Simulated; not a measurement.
Reaction (formal exchange of groups at the In–O bond): `C[O][InH][NH2]` + `O=[CH][AlH][OH]` → `[NH2][InH][AlH][OH]` + `COC=O`

Program: an electronic-structure code. Geometries: PBE0-D4/def2-TZVP. ΔE: electronic, gas phase. CCSD(T)/CBS adds triple-zeta CCSD(T) − MP2 to the extrapolated MP2 energy (def2 sets, frozen cores). Elements past krypton have def2 core potentials. For In outer-core shells are correlated without core-valence functions, which leaves a few kJ/mol of doubt a bond. One conformer a species, not always the lowest.

`C[O][InH][NH2]`:

Z-matrix (Å, degrees):
```
C
O 1 1.398
H 1 1.101 2 112.9
H 1 1.096 2 109.0 3 118.8
H 1 1.100 2 113.0 3 -122.1
In 2 1.990 1 121.5 3 63.9
N 6 2.009 2 110.0 1 3.2
H 6 1.692 2 118.8 1 178.5
H 7 1.007 6 121.1 2 -163.0
H 7 1.008 6 119.1 2 -19.9
```

`O=[CH][AlH][OH]`:

Cartesian coordinates in Å:
```
O -1.368 -1.811 -0.776
C -0.495 -1.375 -0.057
Al -0.042 0.581 -0.218
O 1.189 1.137 0.803
H 0.006 -2.080 0.652
H -0.801 1.513 -1.243
H 1.511 2.036 0.838
```

`[NH2][InH][AlH][OH]`:

```xyz
9

N    -2.111   -0.213    1.179
In   -1.012   -0.106   -0.512
Al    1.605    0.167   -0.154
O     2.530    0.251   -1.581
H    -1.737   -0.171    2.112
H    -3.113   -0.318    1.197
H    -2.029   -0.216   -1.902
H     2.385    0.258    1.235
H     3.481    0.349   -1.574
```

`COC=O`:

Cartesian coordinates in Å:
```
C 0.909 0.323 0.350
O 0.213 -0.597 -0.489
C -1.111 -0.471 -0.493
O -1.739 0.330 0.134
H 0.598 0.203 1.389
H 1.965 0.087 0.238
H 0.711 1.349 0.039
H -1.545 -1.224 -1.168
```

```csv
species,CCSD(T)/CBS(def2) energy (Eh)
`C[O][InH][NH2]`,-361.35091
`O=[CH][AlH][OH]`,-432.23688
`[NH2][InH][AlH][OH]`,-564.77178
`COC=O`,-228.84804
```

(1) Work out ΔE.

Largest T1 diagnostic among the species: 0.016.

## Answers

(1) ΔE = (-564.77178) + (-228.84804) − (-361.35091) − (-432.23688) = -0.03203 Eh = -84.1 kJ/mol.

At CCSD(T), def2-SVP lies −23.6 kJ/mol from the extrapolated value and def2-TZVPP −6.4 kJ/mol. From BLYP to BHLYP (50 % exact exchange), in def2-TZVPP and without D4, ΔE moves by −7.9 kJ/mol.

Wall-clock times of runs on species here (7 to 10 atoms): PBE0-D4/def2-TZVPP single point (4 runs), 1 to 2.9 s each; CCSD(T)/def2-SVP single point (4 runs), 1.7 to 4.8 s each; PBE0-D4/def2-TZVP relaxation (4 runs), 13 to 57 s each; CCSD(T)/def2-TZVPP single point (4 runs), 39 s to 2.2 min each; PBE0-D4/def2-TZVP vibrational analysis (4 runs), 51 s to 2.1 min each. They ran on 2 to 4 threads of AMD EPYC 9R45 or Arm Neoverse V1 (where recorded). Some hosts were shared with other jobs. The program was a development build.
